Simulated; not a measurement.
Eu2+, configuration [Kr] 4d10 4f7.25 5s2 5p5.75 (fractional occupations, a model configuration).

Calculated with a radial shooting solver on a logarithmic mesh with Libxc functionals: scalar-relativistic Kohn-Sham, BLYP, spin-polarised, spherical densities, point nucleus; open shells are filled with parallel spins first (spin-orbit coupling, left out, can overturn this in heavy ions).

Energy parts (eV):
part                      energy
total                 -295089.16
kinetic                316176.73
electron-nucleus      -718541.75
Hartree                113885.52
exchange-correlation    -6609.66

Orbitals (lengths in bohr, moments of r in powers of bohr):
| orbital | occ. | eigenvalue (eV) | <r> |
|---|---|---|---|
| 1s up | 1 | -48389.16 | 0.02232 |
| 1s down | 1 | -48389.15 | 0.02232 |
| 2s up | 1 | -7955.648 | 0.09510 |
| 2s down | 1 | -7955.601 | 0.09510 |
| 2p up | 3 | -7089.466 | 0.08388 |
| 2p down | 3 | -7089.427 | 0.08388 |
| 3s up | 1 | -1759.951 | 0.2497 |
| 3s down | 1 | -1757.784 | 0.2495 |
| 3p up | 3 | -1490.450 | 0.2481 |
| 3p down | 3 | -1488.293 | 0.2479 |
| 3d up | 5 | -1129.985 | 0.2261 |
| 3d down | 5 | -1128.320 | 0.2258 |
| 4s up | 1 | -360.6343 | 0.5664 |
| 4s down | 1 | -355.2722 | 0.5663 |
| 4p up | 3 | -272.0580 | 0.6000 |
| 4p down | 3 | -266.7266 | 0.6000 |
| 4d up | 5 | -148.7359 | 0.6552 |
| 4d down | 5 | -143.4642 | 0.6561 |
| 4f up | 7 | -16.8109 | 0.9525 |
| 4f down | 0.25 | -12.3105 | 1.048 |
| 5s up | 1 | -58.9185 | 1.374 |
| 5s down | 1 | -55.8365 | 1.396 |
| 5p up | 3 | -37.7797 | 1.611 |
| 5p down | 2.75 | -35.4161 | 1.651 |
| 5d up | 0 | -13.9719 | 2.516 |
| 5d down | 0 | -13.0011 | 2.656 |
| 6s up | 0 | -14.3408 | 3.491 |
| 6s down | 0 | -13.9114 | 3.571 |
| 6p up | 0 | -10.2086 | 4.253 |
| 6p down | 0 | -9.9292 | 4.348 |

The highest occupied level is 4f down at -12.311 eV. The configuration is held as typed, so some empty levels lie below it. The density falls to 0.001 e/bohr^3 at r = 3.51 bohr. Spin moment in Bohr magnetons: 7. Summed over all electrons, <r^2> = 40.06 bohr^2, which gives a Langevin (diamagnetic) susceptibility term of -31.7 x 10^-6 cm^3/mol.

Run time: the calculation behind this took 0.42 s (wall time) on one thread (processor not recorded).
